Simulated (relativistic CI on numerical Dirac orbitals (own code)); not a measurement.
## One change at a time: Pa59+

Base calculation: Dirac-Coulomb-Breit CI, separate exchange-only KLI orbitals for each configuration, model QED (radiative potential, 1s self-energy scaled to tabulated hydrogen-like ionisation energies), unscaled Slater integrals.

Configuration list (outside the closed core [Ar] 3d10): 4s²4p², 4s4p³, 4s²4p4d, 4p⁴, 4s²4d², 4s²4p4f, 4s4p²4d, 4s²4f², 4s4p²4f, 4p²4d², 4s²4d4f, 4p³4d, 4s4p4d², 4p²4f², 4p³4f, 4s4p4d4f, 4s4p4f², 4p²4d4f, 4s²4d5s, 4s²4p5s, 4s²4f5s, 4s²4p5p, 4p³5s, 4s4p4d5s, 4s²4p5d, 4s4p²5s, 4s4p4f5s, 4p²4d5s, 4s²4p5f, 4s4p²5p, 4s²4p5g, 4p²4f5s, 4s4p²5d, 4s²5s², 4s4p²5f, 4s²4p6s. Levels of other configurations are missing.

The lowest level and the first level of each name with at least 55 % of one term (blank where a level has no safe partner in the second run):

```tsv
Level	Base (eV)	Shift (eV)
4s²4p² ³P0	0.000	0.000
4s²4p² ³P1	287.310	+2.897
4s²4p² ¹D2	293.098	+3.014
4s²4p4d ³F°2	501.906	+3.848
4s²4p² ³P2	584.885	+5.801
4s²4p² ¹S0	597.456	+5.684
4s4p³ ³D°3	724.877	+3.570
4s4p³ ³P°0	732.566	+3.294
4s4p³ ¹D°2	745.576	+3.615
4s²4p4f ³G3	806.914	+5.689
4s²4p4d ³P°0	814.662	+6.432
4s²4p4d ³F°4	857.328	+7.907
4s²4p4d ³D°3	881.877	+7.808
4s²4p4d ¹P°1	886.252	+7.646
```

At this charge energies of transitions that change n are usually good to better than 1 %, and those within a shell (Δn = 0) to a few per cent.

(1) One thing was changed in a second run, which moved the levels as shown. Which?
A. configuration mixing switched off
B. QED terms removed
C. Breit term removed
D. valence Slater integrals scaled by 0.9

## Answers

(1) C. Breit term removed. The Breit term mainly narrows fine-structure intervals, so removing it widens them.

LS names give the leading component of a level, which can be under half, so a name can repeat, a term be missing and a line seem to break the LS rules.

Timing: of two timed runs behind this, the shorter took 2 s of wall time and the longer 2.9 s, on one thread (processor not recorded).
